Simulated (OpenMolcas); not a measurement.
# Pa4+ in a point-charge field

Pa4+ among 8 point charges of -0.5 e arranged as a square antiprism (D4d), 2.7 Å from the ion, with a polar angle of 52.7° against the regular 57.3°.

| Property | Result |
| --- | --- |
| Program | OpenMolcas 26.06 |
| Method | CASSCF |
| Basis | ANO-RCC-VDZP [8s7p5d3f1g] |
| Scalar Hamiltonian | DKH2, point nucleus |
| Active space | 1 electron in 7 orbitals (5f) |
| State averaging | 2S+1 = 2 odd, 7 roots |
| Spin-orbit coupling | RASSI with atomic mean-field integrals over the reference wave functions |

The lowest spin-free states, above the lowest:

```
   State  Degeneracy  E (cm-1)  Free-ion L (%)
2S+1 = 2           2       0.0         F (100)
2S+1 = 2           1     235.8         F (100)
2S+1 = 2           2     309.6         F (100)
2S+1 = 2           2     461.6         F (100)
```

The lowest levels with spin-orbit coupling:

| E (cm-1) | Degeneracy | 2S+1 | J | |mJ| (%) | g |
| --- | --- | --- | --- | --- | --- |
| 0.0 | 2 | 2 | 2.50 | 5/2 (100) | 0.00 0.00 4.25 |
| 210.9 | 2 | 2 | 2.50 | 1/2 (100) | 0.87 2.56 2.56 |
| 342.2 | 2 | 2 | 2.50 | 3/2 (100) | 0.00 0.00 2.59 |
| 6326 | 2 | 2 | 3.50 | 7/2 (100) | 0.00 0.00 8.00 |
| 6598 | 2 | 2 | 3.50 | 1/2 (100) | 1.13 4.57 4.57 |
| 6689 | 2 | 2 | 3.50 | 3/2 (100) | 0.00 0.00 3.41 |
| 6738 | 2 | 2 | 3.50 | 5/2 (100) | 0.00 0.00 5.75 |

Powder χT (cm3 K/mol): 0.567 at 2 K, 0.575 at 10 K, 0.613 at 50 K, 0.663 at 100 K, 0.736 at 200 K, 0.77 at 300 K. The effective moment at 300 K is 2.828 √(χT) = 2.48 μB.

Hund's rules give f1 the level 2F5/2 with g = 0.857, so an isolated free-ion multiplet has χT = g² J(J+1) / 8 = 0.804 cm3 K/mol. The computed 0.770 at 300 K differs by -4 %, through the field's splitting, the mixing of terms and any other multiplet in reach.

Stevens parameters of the J = 5/2 multiplet, which is 342 cm-1 wide (cm-1, z along the main axis): B20 = -1.412e+01, B40 = -7.198e-01.

This is an electrostatic model: the charges have no orbitals. An unlabelled pair can be two single states that coincide in this model. No measured value stands beside these numbers.

The OpenMolcas run behind this took 4.3 s (wall time) on one thread (processor not recorded).
